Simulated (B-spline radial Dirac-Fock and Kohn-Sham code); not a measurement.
**Am⁵⁰⁺: scattering cross sections and density moments**

System: americium as Am⁵⁰⁺, [Kr] 4d9.

Level of theory: relativistic Hartree-Fock (Dirac-Fock) wave functions, averaged over the configuration; a radial finite-basis atomic code.

| Item | Value |
| --- | --- |
| Sum of ⟨r⟩ | 7.974 bohr |
| Sum of ⟨r²⟩ | 2.154 bohr² |
| Sum of ⟨1/r⟩ | 743.97 per bohr |
| Langevin diamagnetic susceptibility | -1.71 × 10⁻⁶ cm³/mol |
| Lamb shielding (α²/3)Σ⟨1/r⟩ | 13210 ppm |

Coherent scattering is the Thomson cross section weighted by f₀², without anomalous dispersion; incoherent scattering is Klein-Nishina weighted by S. The Lamb formula is the non-relativistic shielding expression. Electron correlation is left out. A dash stands where the photon energy is too low for the approximation behind that column; near and below the binding energies the other columns are rough too.

| hν (keV) | coherent (b) | incoherent (b) | incoherent per electron (b) |
| --- | --- | --- | --- |
| 1 | 1344 | – | – |
| 5 | 1274 | – | – |
| 8.0478 | 1171 | – | – |
| 10 | 1092 | – | – |
| 17.4793 | 786.5 | 4.958 | 0.110 |
| 50 | 247.4 | 12.32 | 0.274 |
| 500 | 5.264 | 12.26 | 0.272 |
| 1000 | 1.410 | 9.269 | 0.206 |

Incoherent scattering overtakes coherent scattering between 50 and 500 keV.

Values without a named source are computed, but for edge energies of neutral atoms, which are taken from tables.
